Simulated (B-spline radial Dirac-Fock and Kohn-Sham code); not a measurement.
**Form factor and incoherent scattering function of Bk⁺**

System: berkelium as Bk⁺ in the configuration [Rn] 5f9 7s1.

Calculated with a B-spline atomic structure program, using Dirac-Fock densities. f₀ is the Fourier transform of the spherical electron density, S the Waller-Hartree incoherent function, and s = sin θ/λ.

| s (Å⁻¹) | f₀ | S |
| --- | --- | --- |
| 0 | 96.000 | 0.000 |
| 0.08 | 92.967 | 3.409 |
| 0.09 | 92.254 | 4.086 |
| 0.11 | 90.692 | 5.468 |
| 0.14 | 88.105 | 7.545 |
| 0.17 | 85.336 | 9.556 |
| 0.2 | 82.477 | 11.456 |
| 0.24 | 78.645 | 13.814 |
| 0.29 | 74.004 | 16.577 |
| 0.35 | 68.861 | 19.730 |
| 0.43 | 62.873 | 23.630 |
| 0.52 | 57.215 | 27.568 |
| 0.63 | 51.471 | 31.931 |
| 0.76 | 45.876 | 36.622 |
| 0.92 | 40.285 | 41.785 |
| 1.11 | 34.966 | 47.146 |
| 1.35 | 29.542 | 52.625 |
| 1.63 | 24.393 | 57.472 |
| 1.97 | 19.648 | 62.210 |
| 2.39 | 15.917 | 67.244 |
| 2.89 | 13.429 | 72.312 |
| 3.5 | 11.325 | 77.028 |
| 4.23 | 9.037 | 80.917 |

f₀ starts at the number of electrons, 96, and has fallen to half at s ≈ 0.71 Å⁻¹. The sum of ⟨r²⟩ over the electrons is 71.47 bohr².
